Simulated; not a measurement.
Results of a calculation; reference values are marked as such.
All-electron atom: Db+ in [Rn] 5f13 6d3 7s1 7p1 (not the ground configuration). Code: a radial shooting solver on a logarithmic mesh with Libxc functionals. Model: Dirac Kohn-Sham, PBE, spin-unpolarised, spherical densities, finite nucleus; open shells are shared between the two j in proportion to 2j + 1; Fermi nuclear charge, rms radius 5.96 fm (estimated from 0.836 A^(1/3) + 0.57 fm).

Unscreened Slater integrals over Kohn-Sham orbitals (cm^-1). Large and small components are both included.

integral          value
F0(7p3/2,7p3/2)   48188
F2(7p3/2,7p3/2)   26404
F0(7p3/2,7p1/2)   52320
G2(7p3/2,7p1/2)   25767
F0(7p3/2,6d5/2)   57955
F2(7p3/2,6d5/2)   21273
G1(7p3/2,6d5/2)   12075
G3(7p3/2,6d5/2)  9208.2
F0(7p3/2,6d3/2)   58526
F2(7p3/2,6d3/2)   20101
G1(7p3/2,6d3/2)  9725.7
G3(7p3/2,6d3/2)  7770.8
F0(7p1/2,7p1/2)   58405
F0(7p1/2,6d5/2)   67797
G3(7p1/2,6d5/2)   17083
F0(7p1/2,6d3/2)   68754
G1(7p1/2,6d3/2)   21391
F0(6d5/2,6d5/2)   90567
F2(6d5/2,6d5/2)   47541
F4(6d5/2,6d5/2)   31457
F0(6d5/2,6d3/2)   93451
F2(6d5/2,6d3/2)   48963
G2(6d5/2,6d3/2)   48771
G4(6d5/2,6d3/2)   32319
F0(6d3/2,6d3/2)   96674
F2(6d3/2,6d3/2)   50876

Cost: the run behind this took 0.21 s of wall time on one thread (processor not recorded).
